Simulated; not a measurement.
Results of a calculation; reference values are marked as such.
Correlation energies from several functionals, in hartree. Species: O4+ [He] 2s2; Rb [Kr] 5s1; Ra [Rn] 7s2; Tc2+ [Kr] 4d5; Pb4+ [Xe] 4f14 5d10. Code: a radial shooting solver on a logarithmic mesh with Libxc functionals. Model: non-relativistic Kohn-Sham, PBE, spin-polarised, spherical densities, point nucleus. Every spin shell is full or empty, so the densities are truly spherical. Functionals are evaluated on that one density, not self-consistently.

functional,O4+,Rb,Ra,Tc2+,Pb4+
PW92,-0.30772,-3.3448,-9.1827,-3.8597,-8.3682
PZ,-0.30716,-3.3428,-9.1939,-3.8516,-8.3754
Chachiyo,-0.30179,-3.2971,-9.0854,-3.8028,-8.2801
PBE,-0.10089,-1.7989,-5.4274,-2.1074,-4.9276
PBEsol,-0.12483,-2.0551,-6.0715,-2.3944,-5.5060
LYP,-0.12386,-1.7827,-4.7557,-2.0263,-4.3245
PW91,-0.11696,-1.9509,-5.8198,-2.2844,-5.2879
AM05,-0.27003,-3.0923,-8.6623,-3.5870,-7.8958
OP (B88),-0.13401,-1.7203,-4.6606,-1.9608,-4.2623
TPSS,-0.10277,-1.8008,-5.4257,-2.1077,-4.9253
revTPSS,-0.10735,-1.8280,-5.4736,-2.1336,-4.9620
SCAN,-0.10284,-1.7982,-5.4679,-2.0985,-4.9286
Tao-Mo,-0.079326,-1.7194,-5.3085,-2.0264,-4.8203

Run times: 5 timed runs behind this took 0.07 to 0.29 s of wall time each (median 0.19 s), on one thread (processor not recorded).
